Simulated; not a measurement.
Harmonic frequencies (cm⁻¹) at PBE0-D4/def2-TZVP from the program: 20, 75, 105, 139, 173, 210, 385, 437, 455, 574, 582, 670, 729, 793, 917, 929, 948, 992, 1159, 1887, 2220, 2226, 2265, 3114.

Each molecule was computed in one conformer, which needn't be the lowest.

Task: Which molecule is it?
A. `[OH][Al]([OH])[CH]1B[SiH2]1`
B. `[F][InH][CH]([SiH3])Cl`
C. `ClC1(Cl)CC1`
D. `[SiH3][S][SnH3]`

Result: B.

Wall times of runs on species here: PBE0-D4/def2-TZVP vibrational analysis (4 runs), 2 to 4.1 min each. They ran on 2 to 4 threads of Arm Neoverse V1 or Intel Xeon Platinum 8488C (where recorded). Some shared hosts; development build.
